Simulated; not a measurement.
A nudged elastic band was laid between two geometries of C2H7NOSi (12 atoms, charge 0, multiplicity 1).

Theory: RKS PBE-D4/def2-SVP.

| Quantity | Value |
| --- | --- |
| movable images | 5 |
| climbing image | yes |
| spring | 5.0 eV/Å² |
| optimiser | quadratic models (default) |
| start path | through a guess of the saddle point |
| force threshold | 0.05 eV/Å |
| iteration limit | 60 |
| end points | relaxed |

Initial state:

```xyz
12
Properties=species:S:1:pos:R:3
N -1.009 1.213 0.314
C -0.282 0.049 -0.033
Si 1.606 0.276 -0.141
C -0.838 -1.286 0.264
O -0.806 -0.844 -1.091
H -0.869 1.964 -0.372
H -2.019 1.038 0.389
H 2.225 -1.034 -0.537
H 2.186 0.733 1.170
H 1.900 1.316 -1.190
H -1.843 -1.343 0.733
H -0.175 -2.136 0.528
```

Final state:

```xyz
12
Properties=species:S:1:pos:R:3
N -1.234 1.099 0.052
C -0.342 -0.004 -0.138
Si 1.542 0.287 -0.140
C -0.881 -1.351 0.169
O -0.740 -0.939 -1.181
H -0.896 1.956 -0.399
H -1.376 1.300 1.049
H 2.295 -1.003 -0.313
H 1.971 0.943 1.148
H 1.870 1.225 -1.272
H -1.923 -1.407 0.542
H -0.209 -2.161 0.517
```

(1) What changes between the two ends?

(2) Give the energies along the band, and the barrier.

(3) What is the geometry of the highest image?

(4) What are the harmonic wavenumbers there?

Results:

(1) No bond is made or broken. The height of N1 over the plane of its neighbours goes from 0.35 to -0.36 Å.

(2) The forces met the threshold. The highest image is number 4 of 0 to 6, 0.152 eV above the first end and 0.028 eV above the last; the last end lies 0.125 eV above the first. A vibrational analysis at the climbing image gives one clearly imaginary mode, 406i cm⁻¹: a first-order saddle point.

```json
{"image": "0", "path coordinate (Å)": "0.00", "energy (eV)": "0.000", "height of N1 over the plane of its neighbours (Å)": "0.35"}
{"image": "1", "path coordinate (Å)": "0.19", "energy (eV)": "0.005", "height of N1 over the plane of its neighbours (Å)": "0.33"}
{"image": "2", "path coordinate (Å)": "0.38", "energy (eV)": "0.045", "height of N1 over the plane of its neighbours (Å)": "0.24"}
{"image": "3", "path coordinate (Å)": "0.57", "energy (eV)": "0.117", "height of N1 over the plane of its neighbours (Å)": "0.07"}
{"image": "4", "path coordinate (Å)": "0.76", "energy (eV)": "0.152", "height of N1 over the plane of its neighbours (Å)": "-0.12"}
{"image": "5", "path coordinate (Å)": "1.09", "energy (eV)": "0.132", "height of N1 over the plane of its neighbours (Å)": "-0.31"}
{"image": "6", "path coordinate (Å)": "1.43", "energy (eV)": "0.125", "height of N1 over the plane of its neighbours (Å)": "-0.36"}
```

(3) 
```xyz
12
Properties=species:S:1:pos:R:3
N -1.119 1.145 0.076
C -0.310 0.022 -0.116
Si 1.575 0.271 -0.161
C -0.854 -1.315 0.209
O -0.729 -0.967 -1.157
H -0.811 2.054 -0.262
H -1.836 1.154 0.796
H 2.274 -1.029 -0.440
H 2.073 0.837 1.144
H 1.894 1.262 -1.250
H -1.891 -1.369 0.604
H -0.191 -2.120 0.590
```

(4) 406i, 106, 211, 231, 299, 366, 426, 567, 624, 630, 698, 874, 885, 907, 915, 940, 1082, 1089, 1127, 1257, 1343, 1462, 1552, 2152, 2162, 2181, 2961, 3040, 3534, 3649 cm⁻¹.

The run took 89 s on 2 threads of Arm Neoverse V1, with other jobs on the host, peak memory 0.15 GiB.
